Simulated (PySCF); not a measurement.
Labels have come off several samples. The candidates:

A. SMILES C(C(F)F)([SiH3])([SiH3])[SiH3]
B. SMILES C[Si@@H]1[SiH2]NC[SiH2][Si@@H]1P
C. `C=C=CCC#CCF`
D. `C#CC1=C[Si@@](F)(C#C)[SiH2]1`

Spectrum 1. ¹H NMR (500 MHz, computed): δ 7.81 (m, 1H), 5.09 (m, 1H), 5.03 (m, 1H), 4.01 (s, 1H), 2.29 (s, 1H). ¹³C{¹H} NMR (computed): δ 183.8 (CH), 162.5 (C), 106.0 (CH), 105.8 (CH), 87.2 (C), 85.9 (C).

Spectrum 2. ¹H NMR (500 MHz, computed): δ 5.39 (quint, J = 8.5 Hz, 1H), 5.34 (ddd, J = 53.8, 3.1, 2.3 Hz, 2H), 5.01 (dt, J = 8.3, 3.1 Hz, 2H), 3.13 (m, 2H). ¹³C{¹H} NMR (computed): δ 221.3 (C), 97.1 (C, d, J = 11.0 Hz), 92.9 (CH), 83.4 (C, d, J = 16.2 Hz), 79.8 (CH2), 73.9 (CH2, d, J = 225.6 Hz), 24.0 (CH2).

Spectrum 3. ¹H NMR (500 MHz, computed): δ 6.27 (m, 1H), 4.06 (s, 9H). ¹³C{¹H} NMR (computed): δ 125.4 (CH), 6.7 (C).

Spectrum 4. ¹H NMR (500 MHz, computed): δ 5.16 (m, 1H), 5.06 (m, 1H), 4.21 (m, 1H), 4.01 (m, 1H), 3.87 (m, 1H), 3.53 (m, 1H), 3.32 (m, 1H), 2.31 (m, 1H), 1.05 (m, 2H), 0.25 (d, 3H), -0.78 (br s, 1H). ¹³C{¹H} NMR (computed): δ 31.8 (CH2), -8.9 (CH3).

No solvent model, one conformer, averaged over atoms made equivalent by symmetry, fast rotation or ring inversion, non-relativistic. Spin–spin couplings from B3LYP/pcJ-1 (spin–dipole term left out of most H,H and C,H couplings); PBE0/pcSseg-1 with gauge-including orbitals; structure optimised with GFN2-xTB; PySCF 2.14.

References, each an isolated molecule treated in the same way: ¹H, ¹³C vs TMS. Multiplet labels drop J under 1 Hz and among equivalent protons, and merge close values. Unscaled 3J(H,H) run several per cent high. Splittings of carbon signals by F and P are missing where no couplings were computed. Where no couplings were computed, multiplicities follow the n + 1 count of equivalent neighbours, and m marks all less simple cases (inequivalent or close neighbours, rings, F or P nearby). One-bond C–F couplings are unscaled and too large by tens of Hz. Shifts are as computed. Against solution values, carbons near 30 ppm lie about +3 ppm off and those near 130 ppm about +5 ppm. Of 1309 compounds with measured shifts, 239 miss one by over three times the rms of a fit or turn the order of signals round; such compounds aren't used in these exercises. OH and NH positions are gas-phase values without hydrogen bonding to other molecules.

Question: Match each spectrum to its structure.

Answer: 1–D, 2–C, 3–A, 4–B.

- Spectrum 1 (D): 6 ¹³C signals; δC 162.5 is a fully substituted alkene carbon; δC 87.2 is an alkyne carbon.
- Spectrum 2 (C): 7 ¹³C signals; δC 221.3 is a central carbon of an allene; δC 97.1 is an alkyne carbon.
- Spectrum 3 (A): 2 ¹³C signals; δC 125.4 is an sp3 CH bonded to 2 F; δC 6.7 is a fully substituted sp3 carbon bonded to 3 Si.
- Spectrum 4 (B): 2 ¹³C signals; δC 31.8 is an sp3 CH2 bonded to N and Si; δC -8.9 is a methyl carbon bonded to Si.

Wall-clock times: PBE0/pcSseg-1 NMR shielding (4 runs, 14 to 22 atoms), 41 to 86 s each; B3LYP/pcJ-1 indirect spin-spin coupling (15 atoms), 2.2 min. They ran on one thread of various AMD EPYC and Arm Neoverse processors. The times give a sense of scale, and aren't a controlled comparison. The hosts were shared with other jobs, which can slow a run.
